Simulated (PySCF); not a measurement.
B(H)3(PH3) cation (BH₆P), SMILES B.P (of its parts, which are bonded in the computed structure), charge +1, multiplicity 2. Atoms are numbered in the order given.

```xyz
8

B     -0.1551    -1.3072     0.0000
H      0.8593    -1.9211     0.4980
H     -1.1868    -1.8758     0.0000
H      0.8593    -1.9211    -0.4980
P      0.0095     0.5881     0.0000
H     -0.6120     1.1799     1.1115
H     -0.6120     1.1799    -1.1115
H      1.3258     1.0725     0.0000
```
Charge +1, spin multiplicity 2.

Geometry optimised at r2SCAN-D4/def2-TZVP. The spin state was assumed, not searched. The isomer is the one that the SMILES or the coordinates give; other isomers of the formula were not compared.

All values below come from B3LYP/pcH-1 (PySCF).

Unrestricted Kohn–Sham, ⟨S²⟩ = 0.752. Hyperfine tensors hold the contact and dipolar terms, without spin-orbit corrections.

Computed hyperfine couplings:
```tsv
nucleus	A(iso) (MHz)	A(iso) (G)	dipolar principal values (MHz)
11B no. 1	35.0	12.5	-39.2, -36.3, 75.5
1H no. 2	299.9	107.0	-21.1, -10.9, 32.0
1H no. 3	-46.3	-16.5	-18.0, -1.4, 19.4
1H no. 4	299.9	107.0	-21.1, -10.9, 32.0
31P no. 5	-96.0	-34.2	-6.5, -0.3, 6.9
1H no. 6	58.0	20.7	-2.8, -1.5, 4.3
1H no. 7	58.0	20.7	-2.8, -1.5, 4.3
1H no. 8	-0.2	-0.1	-2.7, -2.3, 4.9
```

Q: And the g tensor (effective nuclear charges for spin-orbit coupling, GIAO)? (An estimate is asked for; the answer gives what the named calculation found.)

A: principal values 2.0022, 2.0022, 2.0026; isotropic 2.0023.
